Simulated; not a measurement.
A nudged elastic band was laid between two geometries of AlFH$_{3}$NOSi (8 atoms, charge 0, multiplicity 1).

Computed with UKS B3LYP-D4/def2-SVP.

```json
{"movable images": "7", "climbing image": "yes", "spring": "5.0 eV/Å²", "optimiser": "quadratic models (default)", "start path": "through a guess of the saddle point", "force threshold": "0.03 eV/Å", "iteration limit": "59", "end points": "relaxed"}
```

Initial state:

```xyz
8
Properties=species:S:1:pos:R:3
F -1.279 1.502 1.242
Si -0.316 0.982 0.042
N 0.848 -0.214 0.546
Al 0.011 -1.399 -0.525
O -1.095 -0.103 -0.965
H 0.178 2.206 -0.621
H 1.611 -0.142 1.207
H 0.133 -2.890 -0.981
```

Final state:

```xyz
8
Properties=species:S:1:pos:R:3
F -1.502 0.888 0.914
Si -0.231 0.572 -0.055
N 1.093 -0.191 0.689
Al 1.300 -1.988 0.223
O -0.690 -0.689 -1.064
H 0.014 1.843 -0.773
H 1.728 0.328 1.291
H -1.620 -0.820 -1.282
```

Q: Which bonds break or form, and what moves?

A: Bonds broken: Al4–O5, Al4–H8. Bonds formed: O5–H8.

Q: What energy profile does the band end with?

A: It converged. The highest image is number 4 of 0 to 8, 2.97 eV above the first end and 2.09 eV above the last; the last end lies 0.88 eV above the first. Neighbouring images differ by up to 1.3 eV, so the band resolves the path poorly. A vibrational analysis at the climbing image gives one clearly imaginary mode, 1409i cm⁻¹: a first-order saddle point. The orbitals stay closed-shell, which can raise the energy where a bond breaks towards radicals; this wasn't checked here.

```
image  path coordinate (Å)  energy (eV)  Al4–O5 (Å)  Al4–H8 (Å)  O5–H8 (Å)
    0                 0.00         0.00        1.76        1.56       3.04
    1                 0.58         0.10        1.76        1.56       2.95
    2                 1.16         0.56        1.75        1.54       2.62
    3                 1.75         1.73        1.78        1.55       2.09
    4                 2.33         2.97        1.92        1.67       1.47
    5                 2.80         1.69        2.10        2.00       1.02
    6                 3.26         1.07        2.25        2.53       0.97
    7                 3.73         0.91        2.32        2.97       0.97
    8                 4.19         0.88        2.70        3.49       0.96
```

Q: What is the geometry of the highest image?

A: 
```xyz
8
Properties=species:S:1:pos:R:3
F -1.400 1.070 1.045
Si -0.229 0.778 -0.041
N 1.071 -0.175 0.594
Al 0.586 -1.637 -0.377
O -0.686 -0.424 -1.144
H 0.055 2.092 -0.662
H 1.709 0.055 1.347
H -1.015 -1.816 -0.817
```

Run time: 5 min on 2 threads of Arm Neoverse V1, with other jobs on the host, peak memory 0.28 GiB.
